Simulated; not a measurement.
Reactions of `C=C[O][SbH][F]`.

Isolated molecules relaxed with PBE0-D4/def2-TZVP; ΔE leaves out vibrations. CBS: MP2 limit from def2 TZ/QZ plus the TZ coupled-cluster correction, frozen cores. This one scheme is used for every species, atoms too. DFT in def2-TZVPP. B3LYP here is the variant with VWN-RPA as its local correlation; programs differ in this. Open shells (•) are unrestricted, without spin–orbit coupling. Spin–orbit coupling would lower the free atoms: a little for C, F, O. Elements past krypton have def2 core potentials. For Sb, Se outer-core shells are correlated without core-valence functions, so the limit isn't a true one: a few kJ/mol of doubt a bond, and 10 to 20 or more in all where bonds break to atoms. Scalar relativity is left out up to krypton. One conformer a species, not always the lowest.

```json
{"reaction": "`C=C[O][SbH][F]` + `COC[SeH]` → `[F][SbH][SeH]` + `C=COCOC`", "B2PLYP (eV)": "-0.41", "PBE-D4 (eV)": "-0.44", "B3LYP-D4 (eV)": "-0.43"}
{"reaction": "`C=C[O][SbH][F]` + `CO[CH2][AlH2]` → `[F][SbH][AlH2]` + `C=COCOC`", "B2PLYP (eV)": "0.10", "PBE-D4 (eV)": "0.00", "B3LYP-D4 (eV)": "0.08"}
{"reaction": "`C=C[O][SbH][F]` → 2 C• + F• + 4 H• + O• + Sb•", "B2PLYP (eV)": "33.95", "PBE-D4 (eV)": "35.51", "B3LYP-D4 (eV)": "34.44"}
{"reaction": "`C=C[O][SbH][F]` + `CO[Si](O)(O)O` → `C[O][SbH][F]` + `C=CO[Si](O)(O)O`", "B2PLYP (eV)": "-0.03", "PBE-D4 (eV)": "-0.04", "B3LYP-D4 (eV)": "-0.06"}
```

(1) Give the CCSD(T)/CBS values in the same order. (Best estimate.)

Largest T1 diagnostic: 0.015, for `C=C[O][SbH][F]`.

Answers

(1) Computed: -0.41, 0.08, 34.40, -0.05 eV.

Wall times of runs on species here (5 to 14 atoms): PBE-D4/def2-TZVPP single point (9 runs), 1.1 to 3.4 s each on 2 to 4 threads, plus one NVIDIA H100 GPU for 2 of the runs; PBE0-D4/def2-TZVP vibrational analysis (6 runs), 38 s to 3.2 min each on 2 to 4 threads. They ran on various AMD EPYC, Arm Neoverse and Intel Xeon processors (where recorded). Some hosts and some GPUs were shared, so the times are rough. The program was a development build.
